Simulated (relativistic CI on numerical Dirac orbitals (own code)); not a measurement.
## Forbidden lines of Ac¹²⁺

Method of calculation: Dirac-Coulomb-Breit CI, KLI orbitals optimised for each configuration, model QED, unscaled Slater integrals (own radial code, finite nucleus).

Configuration list (outside the closed core [Kr] 4d10 4f14): 5s2 5p6 5d9, 5s2 5p6 5d8 5f, 5s2 5p6 5d8 6s, 5s2 5p5 5d10, 5s2 5p6 5d8 6p, 5s2 5p6 5d8 5g, 5s2 5p6 5d7 6s 6p, 5s 5p6 5d10, 5s2 5p6 5d7 5f 6s, 5s2 5p5 5d9 5f, 5s2 5p6 5d8 6d, 5s2 5p6 5d8 7s, 5s2 5p6 5d8 7p, 5s2 5p5 5d9 5g, 5s2 5p6 5d8 6f, 5s2 5p5 5d9 6s, 5s 5p6 5d9 5f, 5s2 5p6 5d7 5g 6p, 5s2 5p6 5d8 8p, 5s2 5p6 5d8 7f, 5s2 5p6 5d8 8f, 5s2 5p5 5d9 6d, 5s2 5p5 5d9 7s, 5s 5p6 5d8 6s 6p, 5s2 5p6 5d7 6s2, 5s2 5p6 5d6 5f 6s2, 5s2 5p6 5d6 6s2 6p, 5s2 5p6 5d6 5g 6s2. Double excitations out of closed p, d and f shells are left out; levels of such configurations are missing from the list, as are those of other unlisted configurations, and high levels can miss mixing partners.

```tsv
λ vac (nm)	Lower	Upper	Type	A (s⁻¹)	log gf
15.860	5s2 5p6 5d9 2D_5/2 [1]	5s2 5p6 5d8 6s 2S_1/2 [19]	E2	7.57e+04	-6.24
17.046	5s2 5p6 5d9 2D_5/2 [1]	5s2 5p6 5d8 6s 2D_3/2 [16]	E2	4.82e+04	-6.08
17.330	5s2 5p6 5d9 2D_3/2 [2]	5s2 5p6 5d8 6s 2S_1/2 [19]	E2	1.18e+06	-4.98
18.044	5s2 5p6 5d9 2D_5/2 [1]	5s2 5p6 5d8 6s 2P_1/2 [15]	E2	1.06e+06	-4.99
18.091	5s2 5p6 5d9 2D_5/2 [1]	5s2 5p6 5d8 6s 2G_7/2 [14]	E2	5.03e+04	-5.70
18.149	5s2 5p6 5d9 2D_5/2 [1]	5s2 5p6 5d8 6s 2G_9/2 [13]	E2	7.85e+05	-4.41
18.233	5s2 5p6 5d9 2D_5/2 [1]	5s2 5p6 5d8 6s 2P_3/2 [12]	E2	9.70e+05	-4.71
18.494	5s2 5p6 5d9 2D_5/2 [1]	5s2 5p6 5d8 6s 4P_5/2 [11]	E2	6.00e+05	-4.73
18.557	5s2 5p6 5d9 2D_5/2 [1]	5s2 5p6 5d8 6s 4P_3/2 [10]	E2	5.75e+04	-5.93
18.641	5s2 5p6 5d9 2D_3/2 [2]	5s2 5p6 5d8 6s 2F_5/2 [17]	E2	1.16e+06	-4.44
18.756	5s2 5p6 5d9 2D_3/2 [2]	5s2 5p6 5d8 6s 2D_3/2 [16]	E2	6.64e+05	-4.85
19.029	5s2 5p6 5d9 2D_5/2 [1]	5s2 5p6 5d8 6s 4F_5/2 [9]	E2	5.71e+04	-5.73
19.038	5s2 5p6 5d9 2D_5/2 [1]	5s2 5p6 5d8 6s 4F_7/2 [8]	E2	7.47e+05	-4.49
19.304	5s2 5p6 5d9 2D_5/2 [1]	5s2 5p6 5d8 6s 4P_1/2 [7]	E2	4.74e+05	-5.28
19.640	5s2 5p6 5d8 5f 4I°_15/2 [40]	5s2 5p6 5d7 5f 6s 6G°_13/2 [365]	E2	1.39e+05	-4.95
19.972	5s2 5p6 5d9 2D_3/2 [2]	5s2 5p6 5d8 6s 2P_1/2 [15]	E2	7.03e+05	-5.08
19.996	5s2 5p6 5d8 5f 4I°_15/2 [40]	5s2 5p6 5d7 5f 6s 4H°_13/2 [346]	E2	2.33e+05	-4.71
20.029	5s2 5p6 5d9 2D_3/2 [2]	5s2 5p6 5d8 6s 2G_7/2 [14]	E2	6.83e+05	-4.48
20.052	5s2 5p6 5d8 5f 4I°_15/2 [40]	5s2 5p6 5d7 5f 6s 4I°_15/2 [342]	E2	4.57e+05	-4.36
20.204	5s2 5p6 5d9 2D_3/2 [2]	5s2 5p6 5d8 6s 2P_3/2 [12]	E2	3.38e+05	-5.08
20.269	5s2 5p6 5d8 5f 4H°_13/2 [47]	5s2 5p6 5d7 5f 6s 4H°_13/2 [346]	E2	1.04e+05	-5.05
20.290	5s2 5p6 5d9 2D_5/2 [1]	5s2 5p6 5d8 6s 2D_3/2 [6]	E2	7.09e+05	-4.76
20.312	5s2 5p6 5d8 5f 4I°_13/2 [42]	5s2 5p6 5d7 5f 6s 2I°_13/2 [332]	E2	6.22e+05	-4.27
20.326	5s2 5p6 5d8 5f 4H°_13/2 [47]	5s2 5p6 5d7 5f 6s 4I°_15/2 [342]	E2	2.68e+05	-4.58
20.466	5s2 5p6 5d9 2D_5/2 [1]	5s2 5p6 5d8 6s 2D_5/2 [5]	E2	3.21e+05	-4.92
20.524	5s2 5p6 5d9 2D_3/2 [2]	5s2 5p6 5d8 6s 4P_5/2 [11]	E2	3.25e+05	-4.91
20.588	5s2 5p6 5d8 5f 4I°_15/2 [40]	5s2 5p6 5d7 5f 6s 4I°_15/2 [317]	E2	2.79e+05	-4.55
20.602	5s2 5p6 5d9 2D_3/2 [2]	5s2 5p6 5d8 6s 4P_3/2 [10]	E2	9.71e+04	-5.61
20.622	5s2 5p6 5d8 5f 4I°_13/2 [42]	5s2 5p6 5d7 5f 6s 4I°_15/2 [317]	E2	8.50e+04	-5.06
20.749	5s2 5p6 5d8 5f 2H°_11/2 [54]	5s2 5p6 5d7 5f 6s 4H°_13/2 [346]	E2	3.23e+05	-4.53
20.756	5s2 5p6 5d9 2D_5/2 [1]	5s2 5p6 5d8 6s 2F_7/2 [4]	E2	8.60e+05	-4.35
21.060	5s2 5p6 5d8 5f 4I°_15/2 [40]	5s2 5p6 5d7 5f 6s 6I°_17/2 [297]	E2	1.30e+05	-4.81
21.096	5s2 5p6 5d8 5f 4I°_13/2 [42]	5s2 5p6 5d7 5f 6s 6I°_17/2 [297]	E2	3.90e+03	-6.33
21.185	5s2 5p6 5d9 2D_3/2 [2]	5s2 5p6 5d8 6s 4F_5/2 [9]	E2	2.16e+05	-5.06
21.197	5s2 5p6 5d9 2D_3/2 [2]	5s2 5p6 5d8 6s 4F_7/2 [8]	E2	1.88e+04	-6.00
21.199	5s2 5p6 5d8 5f 4I°_13/2 [42]	5s2 5p6 5d7 5f 6s 6H°_15/2 [293]	E2	7.97e+04	-5.07
21.223	5s2 5p6 5d8 5f 2G°_9/2 [61]	5s2 5p6 5d7 5f 6s 4H°_13/2 [346]	E2	1.63e+05	-4.81
21.239	5s2 5p6 5d9 2D_5/2 [1]	5s2 5p6 5d8 6s 4F_9/2 [3]	E2	3.70e+04	-5.60
21.362	5s2 5p6 5d8 5f 4H°_13/2 [47]	5s2 5p6 5d7 5f 6s 6I°_17/2 [297]	E2	2.67e+04	-5.48
21.387	5s2 5p6 5d8 5f 2H°_11/2 [54]	5s2 5p6 5d7 5f 6s 4I°_15/2 [317]	E2	5.37e+04	-5.23
21.396	5s2 5p6 5d8 5f 4H°_11/2 [45]	5s2 5p6 5d7 5f 6s 6H°_15/2 [293]	E2	1.77e+04	-5.71
21.468	5s2 5p6 5d8 5f 4H°_13/2 [47]	5s2 5p6 5d7 5f 6s 6H°_15/2 [293]	E2	2.01e+04	-5.65
21.523	5s2 5p6 5d8 5f 2H°_11/2 [63]	5s2 5p6 5d7 5f 6s 4I°_15/2 [342]	E2	1.75e+05	-4.71
184.40	5s2 5p6 5d8 5f 4I°_15/2 [40]	5s2 5p6 5d8 5f 4I°_13/2 [80]	M1	2.58e+03	-4.74
186.95	5s2 5p6 5d9 2D_5/2 [1]	5s2 5p6 5d9 2D_3/2 [2]	M1	2.47e+03	-5.29
```

Terms are leading LS components. Brackets give the number of a level in order of energy, since labels repeat. The list gives strong lines, with weight on those to low levels, among the lowest 400 of 4114 levels, so that lines to higher ones, which can be the strongest, are missing. Levels whose partners in the same complex of configurations lie outside the list can be far off, and so can their lines. Rates are taken at the computed energies, electric ones in the length gauge.

At this charge transitions that keep the count of f electrons are usually good to a few per cent. Terms inside the open d or f shell come out 10 to 20 % too wide with unscaled integrals. Levels and lines within the n = 5 or 6 shells can be off by up to 10 % or somewhat more, and those that change n by about 2 %, since core polarisation is missing. Levels that differ in their count of f electrons can be misplaced by several ten thousand cm⁻¹, since the correlation energy of f electrons is missing or only estimated; rates across such gaps can be off by orders of magnitude.

LS names give the leading component of a level, which can be under half, so a name can repeat, a term be missing and a line seem to break the LS rules.

Cost: the calculation behind this took 9.1 s (wall time) on one thread of Intel Xeon Platinum 8259CL (Skylake/Cascade Lake). The host was shared with other jobs, which can slow a run.
